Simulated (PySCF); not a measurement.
Screening by computed properties: pick the candidate that meets the target.

Each SMILES stands for a single optimised conformer of the isolated species, non-relativistic unless stated. Electronic properties by PySCF.

Dipoles, sizes and rotational constants follow the conformer. The torsions of the flexible species, by atom-mapped SMILES:
- `[CH3:1][CH+:2]/[CH:3]=[CH:4]\[C:5]([F:6])([F:7])[C:8]([F:9])([F:10])[F:11]`: C1–C2–C3–C4 177°, C3–C4–C5–F6 158°, C4–C5–C8–F9 -56°
- `[NH2:1][SiH2:2][C:3]#[C:4][CH2:5][CH:6]1[CH2:7][CH2:8]1`: C4–C5–C6–C7 -151°, H–N1–Si2–C3 -67°, H–N1–Si2–C3 69°
- `[CH3:1][CH2:2]/[C:3]([F:4])=[P:5]\[C:6]([CH3:7])([CH3:8])[CH3:9]`: C1–C2–C3–F4 -71°, C3–P5–C6–C7 -60°
- `[CH2:1]=[CH:2][CH2:3][N:4]([SiH3:5])[C:6]1=[CH:7][CH2:8]1`: C1–C2–C3–N4 114°, C2–C3–N4–Si5 86°, C3–N4–C6–C7 -7°

(1) Wanted: HOMO–LUMO gap between 5.4 eV and 7 eV (PBE0/pcSseg-1) and HOMO energy below -6 eV (PBE0/pcSseg-1), at GFN2-xTB geometries. Which candidate meets both?
A. `C=CCN([SiH3])C1=CC1`
B. `N[SiH2]C#CCC1CC1`
C. `FC(C(/C=C\[CH+]C)(F)F)(F)F`
D. `CC/C(F)=P\C(C)(C)C`
E. `c1ccc2c(c1)[SiH2][SiH2]S2`

## Answers

(1) D. Computed values:
```
                   species  HOMO–LUMO gap  HOMO energy
FC(C(/C=C\[CH+]C)(F)F)(F)F        4.82 eV    -14.59 eV
 c1ccc2c(c1)[SiH2][SiH2]S2        5.29 eV     -6.30 eV
        CC/C(F)=P\C(C)(C)C        5.48 eV     -6.74 eV
       C=CCN([SiH3])C1=CC1        5.79 eV     -5.79 eV
          N[SiH2]C#CCC1CC1        7.39 eV     -7.24 eV
```

Run times: 5 timed runs behind this (PBE0/pcSseg-1 NMR shielding; inputs of 17 to 23 atoms) took 25 to 74 s of wall time each (median 45 s), on one thread of various Arm Neoverse and Intel Xeon processors (where recorded). Some hosts were shared with other jobs.
